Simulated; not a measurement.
Cl₅Nb, charge -1, doublet, at a GFN2-xTB geometry (such geometries of metal compounds can be far from the true shape) (the multiplicity is a formal guess) (core potentials on Nb) (a gas-phase anion, which may not be bound at this level); BLYP/def2-SVP.

Starting point, a job that works:

The program was given this input:
Input:
```yaml
crystal:
  periodic: [false, false, false]
  atoms:
    - {symbol: Nb, position_ang: [-0.08605415, 0.01826542, 0.05623721]}
    - {symbol: Cl, position_ang: [1.86039851, -0.39487872, -1.21578815]}
    - {symbol: Cl, position_ang: [0.97858169, -1.02629909, 2.00042968]}
    - {symbol: Cl, position_ang: [-1.12922243, 1.05827333, -1.90198452]}
    - {symbol: Cl, position_ang: [-1.53365921, -1.72671987, -0.09399808]}
    - {symbol: Cl, position_ang: [0.03144382, 2.04557246, 1.07571015]}
basis:
  gaussian:
    orbitals: def2-SVP
hamiltonian:
  xc: blyp
total_charge: -1
magnetization: {spin_polarized: true, initial_magnetization: 1}
```

It converges to -2357.58283 Eh.

Edit:
```diff
 crystal:
-  periodic: [false, false, false]
   atoms:
```

Problem. Predict the outcome of the edited job.

Solution. periodic was left out. The program stops before any SCF cycle: `Error: YAML parse error: error: line 2 column 3: crystal: missing field 'lattice' (a structure is typed as 'lattice' and 'atoms', a molecule's as 'atoms' in Å alone, or read from a run's directory, 'checkpoint')`.

Edit:
```diff
   xc: blyp
-total_charge: -1
+total_charge: -1.5
 magnetization: {spin_polarized: true, initial_magnetization: 1}
```

Problem. Predict the outcome of the edited job.

Solution. The charge isn't a whole number. The program stops before any SCF cycle: `Error: invalid value for 'total_charge': a molecule in open space takes a whole number`.

Edit:
Input:
```diff
 hamiltonian:
-  xc: blyp
+  xc: bllyp
 total_charge: -1
```

Problem. Predict the outcome of the edited job.

Solution. The functional is misspelt as bllyp. The program stops before any SCF cycle: `Error: YAML parse error: error: line 14 column 7: hamiltonian.xc: unknown variant 'bllyp', expected one of 'lda', 'lda-pw', 'pw92', 'pbe', 'pbesol', 'rpbe', 'revpbe', 'blyp', 'pbe0', 'revpbe0', 'b3lyp', 'b3lyp5', 'hse06', 'wpbeh', 'hiss', 'lc_wpbe', 'cam_b3lyp`.

Edit:
```diff
 total_charge: -1
-magnetization: {spin_polarized: true, initial_magnetization: 1}
```

Problem. Predict the outcome of the edited job.

Solution. The magnetization block was left out for an open shell. The run ends without an error, but with the result of another method (restricted open-shell): -2357.58225 Eh against -2357.58283 Eh for the correct input (0.359 kcal/mol).
